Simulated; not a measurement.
Consider the redistribution: `O[Si](O)(O)Cl` + `B[O][AlH][CH3]` → `BO[Si](O)(O)O` + `[CH3][AlH][Cl]`.

Computed with an electronic-structure code on PBE0-D4/def2-TZVP structures; ΔE is electronic, products minus reactants. CCSD(T)/CBS adds triple-zeta CCSD(T) − MP2 to the extrapolated MP2 energy (def2 sets, frozen cores). Functionals use def2-TZVPP. HSE06 is defined as in plane-wave codes. Each species was taken in one conformer, which may not be the lowest.

`O[Si](O)(O)Cl`:

Cartesian coordinates in Å:
```
O 1.377 -0.635 0.543
Si 0.002 0.002 -0.028
O -1.241 -0.969 0.340
O -0.236 1.462 0.633
Cl 0.137 0.194 -2.074
H 1.680 -1.464 0.171
H -2.106 -0.749 -0.010
H 0.387 2.160 0.425
```

`B[O][AlH][CH3]`:

```xyz
10

B    -1.159    1.181   -1.764
O    -0.829    0.358   -0.772
Al   -0.412   -0.687    0.489
C     1.366   -0.575    1.254
H    -1.650    2.253   -1.512
H    -0.961    0.849   -2.906
H    -1.542   -1.692    0.947
H     1.984    0.182    0.764
H     1.885   -1.536    1.179
H     1.317   -0.333    2.321
```

`BO[Si](O)(O)O`:

Cartesian coordinates in Å:
```
B -1.385 0.484 -1.440
O -0.119 0.470 -0.984
Si 0.562 -0.175 0.366
O -0.134 -1.566 0.836
O 2.096 -0.589 0.045
O 0.411 1.014 1.473
H -1.615 1.062 -2.464
H -2.258 -0.074 -0.825
H -1.020 -1.515 1.197
H 2.602 0.000 -0.515
H 0.861 0.891 2.310
```

`[CH3][AlH][Cl]`:

Z-matrix (Å, degrees):
```
C
Al 1 1.938
H 1 1.091 2 112.6
H 1 1.095 2 110.5 3 121.1
H 1 1.095 2 110.6 3 -121.2
Cl 2 2.105 1 119.4 3 0.3
H 2 1.579 1 124.6 3 -179.6
```

```json
{"level": "PBE0-D4", "ΔE (kJ/mol)": "-26.1", "difference from CCSD(T)/CBS": "4.0"}
{"level": "r2SCAN0-D4", "ΔE (kJ/mol)": "-29.1", "difference from CCSD(T)/CBS": "1.0"}
{"level": "HSE06-D4", "ΔE (kJ/mol)": "-26.2", "difference from CCSD(T)/CBS": "3.9"}
{"level": "PBE", "ΔE (kJ/mol)": "-20.3", "difference from CCSD(T)/CBS": "9.8"}
{"level": "BLYP", "ΔE (kJ/mol)": "-19.8", "difference from CCSD(T)/CBS": "10.3"}
{"level": "HSE06", "ΔE (kJ/mol)": "-25.6", "difference from CCSD(T)/CBS": "4.5"}
{"level": "MP2/def2-SVP", "ΔE (kJ/mol)": "-28.3", "difference from CCSD(T)/CBS": "1.8"}
{"level": "CCSD(T)/def2-SVP", "ΔE (kJ/mol)": "-30.8", "difference from CCSD(T)/CBS": "-0.7"}
{"level": "SCS-MP2/def2-TZVPP", "ΔE (kJ/mol)": "-28.8", "difference from CCSD(T)/CBS": "1.3"}
{"level": "HF/def2-QZVPP", "ΔE (kJ/mol)": "-37.5", "difference from CCSD(T)/CBS": "-7.4"}
{"level": "CCSD(T)/CBS", "ΔE (kJ/mol)": "-30.1", "difference from CCSD(T)/CBS": "0"}
```

Largest T1 diagnostic among the species: 0.013.

From r2SCAN to r2SCAN0 (25 % exact exchange), in def2-TZVPP and without D4, ΔE moves by −3.2 kJ/mol. In def2-TZVPP, CCSD(T) changes the Hartree–Fock value by +6.5 kJ/mol (the triples alone add +1.0 kJ/mol) and MP2 changes it by +9.4 kJ/mol. Leaving LDA and LC-ωPBE aside and taking each functional with its dispersion term where it has one, the values, not all of them listed here, spread over 9.5 kJ/mol, from BHLYP-D4 to BLYP-D4.

CCSD(T)/CBS has its own doubt, a few kJ/mol and more with outer-core shells, so smaller differences from it don't rank the levels.

Wall times of runs on species here (7 to 11 atoms): BLYP-D4/def2-TZVPP single point (4 runs), 1.5 to 2.4 s each; CCSD(T)/def2-SVP single point (4 runs), 1.1 to 8 s each; PBE0-D4/def2-TZVPP single point (4 runs), 2 to 3.3 s each; r2SCAN0-D4/def2-TZVPP single point (4 runs), 3.3 to 6.5 s each; PBE0-D4/def2-TZVP relaxation (4 runs), 8 s to 1.7 min each; PBE0-D4/def2-TZVP vibrational analysis (4 runs), 58 s to 3 min each. They ran on 2 to 4 threads of AMD EPYC 7R13 or Arm Neoverse V1 (where recorded). Some hosts were shared with other jobs. The program was a development build.
